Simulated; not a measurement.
Pulling on the C4–H5 bond in CH8BN (SMILES BC.N) (multiplicity 1 held, fragments rigid). Energies count from the point at 1.094 Å.
Geometry at that point (charge 0, multiplicity 1):
```xyz
11

B      0.4715     0.4719     0.2688
H      0.8870     0.3908     1.4056
H      1.2045     1.1262    -0.4425
C     -1.0888     0.8443     0.1489
H     -1.2632     1.8573     0.5220
H     -1.7416     0.1868     0.7378
H     -1.4630     0.8318    -0.8832
N      0.6445    -1.0810    -0.3194
H      0.0836    -1.7359     0.2194
H      1.6140    -1.3792    -0.2715
H      0.3428    -1.1357    -1.2889
```

R- and RO- levels are restricted; in cc, def2 and unpolarised 6-31G sets they are followed outwards from rest. U- levels take the lowest unrestricted solution at each point, which mixes spins at long bonds. Active spaces are followed from a long bond inwards. Levels need not reach the same state.

Frozen-core correlation.

The values were computed with Gaussian orbitals. Values without a source in brackets are computed.

```
level                                energy at R = 3.499 Å (kcal/mol)
-----------------------------------  --------------------------------
R-HF/cc-pVDZ                                                   180.38
U-HF/cc-pVDZ                                                    87.25
R-MP2/cc-pVDZ                                                  149.35
U-MP2/cc-pVDZ                                                  109.19
R-CCSD/cc-pVDZ                                                 121.76
R-CCSD(T)/cc-pVDZ                                               92.73
CASSCF(2,2)/cc-pVDZ                                        (withheld)
SC-NEVPT2 on CASSCF(2,2)/cc-pVDZ                               107.83
FIC-MRCISD+Q on CASSCF(2,2)/cc-pVDZ                            108.68
```

At this distance restricted coupled cluster has broken down: R-CCSD ends too high and R-CCSD(T) too low beside the NEVPT2 and MRCISD+Q values, a failure of the method on a closed-shell reference and not the bond's true energy.

**Question.** What belongs in the gaps?

**Answer.** 
- CASSCF(2,2)/cc-pVDZ, energy at R = 3.499 Å (kcal/mol): 98.28

Doubts at one or more of the structures used: a restricted determinant that unrestricted orbitals would lower (R-HF/cc-pVDZ, R-MP2/cc-pVDZ, R-CCSD/cc-pVDZ, R-CCSD(T)/cc-pVDZ); a spin-contaminated determinant (U-HF/cc-pVDZ, U-MP2/cc-pVDZ); other coupled-cluster roots lie near (R-CCSD/cc-pVDZ, R-CCSD(T)/cc-pVDZ); T1 above 0.05 (R-CCSD/cc-pVDZ, R-CCSD(T)/cc-pVDZ).
